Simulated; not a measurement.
Calculated with an electronic-structure code (gas phase, PBE0-D4/def2-TZVP geometries, no zero-point term in ΔE). CCSD(T)/CBS is the MP2 limit (def2-TZVPP, def2-QZVPP) plus CCSD(T) − MP2 in def2-TZVPP, frozen cores. This one scheme is used for every species. Functionals use def2-TZVPP. One conformer a species, not always the lowest.

Reaction (ligand exchange at the Si–O bond): `O[SiH2]C[SiH2]F` + HCl → `F[SiH2]C[SiH2]Cl` + H₂O

```
           species  ωB97M-V energy (Eh)
 `O[SiH2]C[SiH2]F`           -796.48942
               HCl           -460.79014
`F[SiH2]C[SiH2]Cl`          -1180.84928
               H₂O            -76.43342
```

**Question.** Work out ΔE.

**Answer.** ΔE = (-1180.84928) + (-76.43342) − (-796.48942) − (-460.79014) = -0.00314 Eh = -8.2 kJ/mol. CCSD(T)/CBS gives -10.7 kJ/mol.

Largest T1 diagnostic among the species: 0.011.

In def2-TZVPP, CCSD(T) changes the Hartree–Fock value by −3.2 kJ/mol (the triples alone add −1.1 kJ/mol) and MP2 changes it by −7.1 kJ/mol.

Wall-clock times of runs on species here: CCSD(T)/def2-TZVPP single point (4 runs), 0.25 s to 3.4 min each. They ran on 2 to 4 threads of Arm Neoverse V1 or Arm Neoverse V2 (where recorded). Some shared hosts; development build.
